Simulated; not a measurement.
Coulomb parameter of the 5f shell of the fermium ion Fm3+ in the model configuration [Rn] 5f9 7p2, as a second difference U = [E(n + 0.25) + E(n - 0.25) - 2 E(n)] / (0.25)^2 with all orbitals relaxed. "Bare": the charge of the atom changes with n. "Screened": the 7p shell takes up the change at fixed total charge, which measures U(5f,5f) + U(7p,7p) - 2 U(5f,7p). Calculated with a radial shooting solver on a logarithmic mesh with Libxc functionals: Dirac Kohn-Sham, PBE, spin-unpolarised, spherical densities, finite nucleus; open shells are shared between the two j in proportion to 2j + 1; Fermi nuclear charge, rms radius 5.89 fm (estimated from 0.836 A^(1/3) + 0.57 fm).

start: configuration [Rn] 5f9 7p2; E - E(n) (eV) 0.000
bare +0.25: configuration [Rn] 5f9.25 7p2; E - E(n) (eV) -12.345
bare -0.25: configuration [Rn] 5f8.75 7p2; E - E(n) (eV) 13.400
screened +0.25: configuration [Rn] 5f9.25 7p1.75; E - E(n) (eV) -7.180
screened -0.25: configuration [Rn] 5f8.75 7p2.25; E - E(n) (eV) 7.607

U(bare) = 16.884 eV, U(screened by 7p) = 6.828 eV.

Cost: 5 timed runs behind this took 0.15 to 0.16 s of wall time each (median 0.16 s), on one thread (processor not recorded).
